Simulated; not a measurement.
Question: Spin polarisation of the 6d2 shell in Db+. Start: [Rn] 5f14 6d(up 1, down 1) 7s2; electrons of 6d are moved from spin down to spin up, other shells keep equal spins. All-electron calculation, non-relativistic Kohn-Sham, PBEsol, spin-polarised, spherical densities, point nucleus. Program: a radial shooting solver on a logarithmic mesh with Libxc functionals. Estimate the energy gained and the exchange splitting at a moment of 2 Bohr magnetons.

Answer: At moment 2 the spin-polarisation energy is -0.611 eV and the 6d exchange splitting 1.227 eV, that is 0.613 eV per Bohr magneton; E = -I m^2/4 would give I = 0.611 eV.

Timing: of two timed runs behind this, the shorter took 0.3 s of wall time and the longer 0.32 s, on one thread (processor not recorded).
